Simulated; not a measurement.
Harmonic frequencies (cm⁻¹) at PBE0-D4/def2-TZVP from the program: 127, 134, 179, 181, 278, 429, 479, 646, 689, 744, 852, 914, 929, 952, 989, 1055, 1068, 1177, 1314, 1402, 1474, 1478, 1733, 2231, 2233, 2243, 3048, 3101, 3155, 3189.

Q: Which molecule is it?
A. `CC(C)[Si]F`
B. `CN[SiH2]N`
C. `C[C@@H]1C[Si@@H]1F`
D. `C/C=C(\F)[SiH3]`

A: D.

Wall times of runs on species here: PBE0-D4/def2-TZVP vibrational analysis (4 runs), 99 s to 4.6 min each. They ran on 4 threads of various AMD EPYC and Arm Neoverse processors (where recorded). Some shared hosts; development build.
